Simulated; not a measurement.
Reactions of CdFH₂N (`[NH2][Cd][F]`).

Program: an electronic-structure code. Geometries: PBE0-D4/def2-TZVP. ΔE: electronic, gas phase. CCSD(T)/CBS is the MP2 limit (def2-TZVPP, def2-QZVPP) plus CCSD(T) − MP2 in def2-TZVPP, frozen cores. This one scheme is used for every species, atoms too. DFT in def2-TZVPP. No spin–orbit coupling; open shells (•) take unrestricted orbitals. Spin–orbit coupling would lower the free atoms: a little for F. Elements past krypton have def2 core potentials. Bonds to Cd, Ga, Sb are less sure, by a few kJ/mol each and by 10 to 20 or more in all where they break to atoms, as the def2 sets lack core-valence functions. Scalar relativity is left out up to krypton. Each species was taken in one conformer, which may not be the lowest.

```tsv
reaction	ωB97X-V (kJ/mol)	PBE0-D4 (kJ/mol)	r2SCAN-D4 (kJ/mol)
`[NH2][Cd][F]` + CH₃SH → `C[S][Cd][F]` + NH₃	-87	-94	-90
`[NH2][Cd][F]` + `O[SiH2][Si](O)(Cl)Cl` → `[NH2][Cd][OH]` + `O[SiH2][Si](F)(Cl)Cl`	7	7	5
`[NH2][Cd][F]` + NH₃ → `[NH2][Cd][NH2]` + H–F	59	52	59
`[NH2][Cd][F]` + `[F][Ga]([SH])[Cl]` → `[F][Cd][Cl]` + `[NH2][Ga]([F])[SH]`	-53	-48	-44
`[NH2][Cd][F]` + H₂S → `[F][Cd][SH]` + NH₃	-100	-105	-101
`[NH2][Cd][F]` + `C[O][SbH][NH2]` → `C[O][Cd][F]` + `[NH2][SbH][NH2]`	34	34	34
`[NH2][Cd][F]` + CH₃OH → `C[O][Cd][NH2]` + H–F	48	43	45
`[NH2][Cd][F]` + `OCBF` → `[OH][Cd][F]` + `NCBF`	-25	-22	-22
`[NH2][Cd][F]` → Cd (atom) + F• + 2 H• + N•	1313	1276	1293
`[NH2][Cd][F]` + `CO[SiH](F)S[SiH2]Cl` → `[NH2][Cd][Cl]` + `CO[SiH](F)S[SiH2]F`	-119	-117	-117
```

Q: Give the CCSD(T)/CBS values in the same order. (An estimate is asked.)

A: The calculation gave: -91, 2, 49, -55, -102, 36, 40, -25, 1298, -122 kJ/mol.

Largest T1 diagnostic: 0.018, for `C[O][Cd][F]`.

Wall times of runs on species here (2 to 13 atoms): PBE0-D4/def2-TZVPP single point (25 runs), 0.15 to 8.5 s each on 2 to 4 threads, plus one NVIDIA H100 GPU for 3 of the runs; PBE0-D4/def2-TZVP vibrational analysis (19 runs), 1.2 s to 3.4 min each on 2 to 4 threads. They ran on various AMD EPYC, Arm Neoverse and Intel Xeon processors (where recorded). Some hosts and some GPUs were shared with other jobs. The program was a development build.
